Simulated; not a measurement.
Exchange energies: the exact (Fock) value of the Kohn-Sham orbitals and density-functional approximations, as 100 (|E| - |E exact|)/|E exact|, negative where the magnitude is too small. Species: Mg [Ne] 3s2; Nd30+ [Ar] 3d10 4s2; Au [Xe] 4f14 5d10 6s1; Rn [Rn]; Ba8+ [Kr] 4d10 5s2. All-electron calculation, non-relativistic Kohn-Sham, exchange-only PBE, spin-polarised, spherical densities, point nucleus. Program: a radial shooting solver on a logarithmic mesh with Libxc functionals. Every spin shell is full or empty, so the densities are truly spherical. Functionals are evaluated on that one density, not self-consistently.

functional	Mg	Nd30+	Au	Rn	Ba8+
exact (hartree)	-15.9362	-175.385	-338.002	-387.297	-186.044
LDA	-8.51	-5.26	-3.78	-3.72	-4.70
B88	+0.19	-0.03	+0.11	+0.02	+0.03
PBE	-0.35	-0.50	-0.30	-0.38	-0.41
WC	-1.58	-1.01	-0.58	-0.64	-0.83
EV93	+1.95	-0.10	-0.47	-0.58	-0.30
APBE	+0.88	+0.27	+0.29	+0.19	+0.30
revTPSS	-0.15	-1.00	-0.86	-0.93	-0.93
r2SCAN	+0.16	-0.19	-0.15	-0.22	-0.13
MS2	+0.37	-0.65	-0.63	-0.70	-0.61
Tao-Mo	+0.21	-0.89	-0.80	-0.87	-0.82
MVS	-0.10	-0.09	+0.10	+0.04	+0.06

Run times: 5 timed runs behind this took 0.18 to 0.41 s of wall time each (median 0.29 s), on one thread (processor not recorded).
